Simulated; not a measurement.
An input meant for Ho(fmdH)3 (C3H9HoN6) (charge 0, quintet).

```yaml
crystal:
  periodic: [true, true, true]
  atoms:
    - {symbol: Ho, position_ang: [-0.035481, -0.032737, 0.039354]}
    - {symbol: N, position_ang: [0.696202, -0.294674, 2.257508]}
    - {symbol: C, position_ang: [1.943562, -0.003052, 1.936190]}
    - {symbol: N, position_ang: [2.213746, 0.248032, 0.670128]}
    - {symbol: H, position_ang: [0.538540, -0.477816, 3.239908]}
    - {symbol: H, position_ang: [2.739024, 0.030635, 2.709056]}
    - {symbol: H, position_ang: [3.179842, 0.474705, 0.473167]}
    - {symbol: N, position_ang: [-2.256159, 0.695317, 0.291206]}
    - {symbol: C, position_ang: [-1.936787, 1.941543, -0.007194]}
    - {symbol: N, position_ang: [-0.668946, 2.215082, -0.245515]}
    - {symbol: H, position_ang: [-3.240292, 0.534398, 0.461885]}
    - {symbol: H, position_ang: [-2.712689, 2.733153, -0.057837]}
    - {symbol: H, position_ang: [-0.473666, 3.179656, -0.479916]}
    - {symbol: N, position_ang: [-0.291537, -2.251337, -0.693373]}
    - {symbol: C, position_ang: [0.003010, -1.929295, -1.939822]}
    - {symbol: N, position_ang: [0.247956, -0.661991, -2.209832]}
    - {symbol: H, position_ang: [-0.468770, -3.234759, -0.535351]}
    - {symbol: H, position_ang: [0.044560, -2.702524, -2.734565]}
    - {symbol: H, position_ang: [0.477893, -0.464326, -3.174988]}
basis:
  gaussian: {orbitals: def2-SVP, fitting: {mean_field: def2-universal-jkfit}}
magnetization: {spin_polarized: true, initial_magnetization: 4}
hamiltonian: {xc: {name: HF}}
accuracy: high
scf: {omitted_lower_state_checks: [starts]}
```

```sh
$ dft run in.yaml --threads 4 --pin off --events-out ev --progress --plain --max-ram 6963MiB
```

(1) Predict how the program answers.

Answers

(1) The program refused the input. The species is marked periodic without a cell.
```
Error: YAML parse error: error: line 2 column 3: crystal: missing field `lattice` (a structure is typed as `lattice` and `atoms`, a molecule's as `atoms` in Å alone, or read from a run's directory, `checkpoint`)
 --> <input>:2:3
1 | crystal:
2 |   periodic: [true, true, true]
3 |   atoms:
4 |     - {symbol: Ho, position_ang: [-0.035481, -0.032737, 0.039354]}
```

A run of the calculation behind this (19 atoms in its input) lasted 0.05 s of wall time on 4 threads of Arm Neoverse V2. The host was shared with other jobs. The program was a development build.
